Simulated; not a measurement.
Question: These are the eigenvalues of the occupied orbitals of an atom or ion with whole-number occupations (eV). Method: non-relativistic Kohn-Sham, TPSS, spin-polarised, spherical densities, point nucleus; meta-GGA in the generalised Kohn-Sham scheme; computed with a radial shooting solver on a logarithmic mesh with Libxc functionals.

| orbital | eigenvalue |
|---|---|
| 1s | -128960.8 |
| 2s | -29960.69 |
| 2p | -29464.14 |

Which element is it, and in what charge state? The configuration may be excited. Open shells, if any, are filled with parallel spins first.

Answer: Z = 100, fermium, charge +90: Fm90+ in [Ne]. The list shows which subshells hold electrons but not how many an open one holds; the 1s level, -4739.2 hartree, gives Z - s = 97.4 by -(Z - s)^2/2, which with screening narrows Z to a few neighbours, and the depths of the outer levels then fix element, charge and occupations together.

Run time: the run behind this needed 0.07 s on one thread (processor not recorded).
